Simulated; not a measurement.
Values are calculated unless marked as measured or tabulated.
Q: Isoelectronic series with 47 electrons, each ion in its NIST ground configuration. Code: a radial shooting solver on a logarithmic mesh with Libxc functionals. Model: scalar-relativistic Kohn-Sham, LDA (Slater exchange, Perdew-Wang correlation), spin-unpolarised, spherical densities, finite nucleus; Fermi nuclear charge, rms radius of each element as measured or else 0.836 A^(1/3) + 0.57 fm. Total energies (hartree) and orbital eigenvalues (eV) (* marks an orbital that is empty in some or all of the ions):

ion,configuration,E (hartree),5p*,5s*,4f,4d
Pb35+,[Kr] 4d10 4f1,-20195.0878,-1026.952,-1122.547,-1371.475,-1627.868
Bi36+,[Kr] 4d10 4f1,-20791.2314,-1078.234,-1178.674,-1443.854,-1706.642
Po37+,[Kr] 4d10 4f1,-21398.0438,-1130.747,-1236.250,-1517.957,-1787.198
At38+,[Kr] 4d10 4f1,-22015.8432,-1184.495,-1295.297,-1593.784,-1869.535
Fr40+,[Kr] 4d10 4f1,-23284.0742,-1295.716,-1417.829,-1750.606,-2039.568
Ra41+,[Kr] 4d10 4f1,-23935.1608,-1353.196,-1481.363,-1831.598,-2127.265
Ac42+,[Kr] 4d10 4f1,-24597.9475,-1411.929,-1546.444,-1914.310,-2216.753
Th43+,[Kr] 4d10 4f1,-25271.7958,-1471.922,-1613.048,-1998.743,-2308.035
Pa44+,[Kr] 4d10 4f1,-25958.1615,-1533.175,-1681.263,-2084.893,-2401.110
U45+,[Kr] 4d10 4f1,-26655.5187,-1595.699,-1751.018,-2172.764,-2495.986
Np46+,[Kr] 4d10 4f1,-27366.2163,-1659.493,-1822.452,-2262.350,-2592.658
Pu47+,[Kr] 4d10 4f1,-28087.9955,-1724.569,-1895.453,-2353.659,-2691.138
Am48+,[Kr] 4d10 4f1,-28823.0155,-1790.927,-1970.153,-2446.683,-2791.421
Cm49+,[Kr] 4d10 4f1,-29571.4469,-1858.574,-2046.576,-2541.423,-2893.510
Bk50+,[Kr] 4d10 4f1,-30332.3791,-1927.518,-2124.683,-2637.883,-2997.412
Cf51+,[Kr] 4d10 4f1,-31106.3515,-1997.764,-2204.518,-2736.061,-3103.129
Es52+,[Kr] 4d10 4f1,-31893.9635,-2069.317,-2286.131,-2835.956,-3210.663
Fm53+,[Kr] 4d10 4f1,-32695.0683,-2142.184,-2369.527,-2937.571,-3320.018
Md54+,[Kr] 4d10 4f1,-33510.4246,-2216.371,-2454.767,-3040.903,-3431.195

Estimate the row of Rn39+ ([Kr] 4d10 4f1).

A: E (hartree) -22644.2195; 5p* -1239.484; 5s* -1355.806; 4f -1671.335; 4d -1953.659.

Timing: 20 timed runs behind this took 0.1 to 0.12 s of wall time each (median 0.11 s), on one thread (processor not recorded).
